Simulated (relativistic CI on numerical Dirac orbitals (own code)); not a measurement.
## Bk XX: q coefficients and field-shift factors

Method of calculation: Dirac-Coulomb-Breit CI, orbitals from a KLI potential per configuration, derivatives by finite differences, unscaled Slater integrals, QED left out (own radial code, finite nucleus).

Configurations in the expansion (outside the closed core [Kr] 4d10 4f14 5s2): 5p⁶5d¹⁰, 5p⁶5d⁹5f, 5p⁶5d⁹6s, 5p⁶5d⁹6p, 5p⁵5d¹⁰5f. Double excitations out of closed p, d and f shells are left out; levels of such configurations are missing from the list, as are those of other unlisted configurations, and high levels can miss mixing partners.

With x = (α/α₀)² − 1 an excitation energy changes as ω = ω₀ + qx; K = 2q/ω₀ is the relative enhancement. Terms are leading LS components, so labels can repeat. The field-shift factor is F = δν/δ⟨r²⟩ for the transition from the lowest level.

Lowest level 5p⁶5d¹⁰ ¹S0.

| Level | ω₀ (cm⁻¹) | q (cm⁻¹) | F (GHz/fm²) |
| --- | --- | --- | --- |
| 5p⁶5d⁹6s ³D3 | 905954 | -517600 | 1920 |
| 5p⁶5d⁹6s ¹D2 | 914388 | -511500 | 1900 |
| 5p⁶5d⁹6s ³D1 | 1013972 | -409900 | 1940 |
| 5p⁶5d⁹6s ³D2 | 1019848 | -406500 | 1930 |
| 5p⁶5d⁹5f ³P°0 | 1022365 | -15610 | 76.4 |
| 5p⁶5d⁹5f ³P°1 | 1033964 | -11790 | 77.9 |
| 5p⁶5d⁹5f ³D°2 | 1054349 | -11410 | 81.4 |
| 5p⁶5d⁹5f ³H°5 | 1056903 | -15730 | 78 |
| 5p⁶5d⁹5f ³H°6 | 1067375 | 169.7 | 83.2 |
| 5p⁶5d⁹5f ³F°3 | 1069956 | -17730 | 81 |
| 5p⁶5d⁹5f ¹D°2 | 1074205 | -3913 | 82.5 |
| 5p⁶5d⁹5f ³G°4 | 1074482 | -15120 | 78.9 |
| 5p⁶5d⁹5f ³F°4 | 1089801 | 106 | 84.2 |

At this charge energies of transitions that change n are usually good to better than 1 %, and those within a shell (Δn = 0) to a few per cent.

(1) Which transition from the lowest level has the largest |K|?

Results:

(1) 5p⁶5d⁹6s ³D3 at 905954 cm⁻¹, K = -1.14.
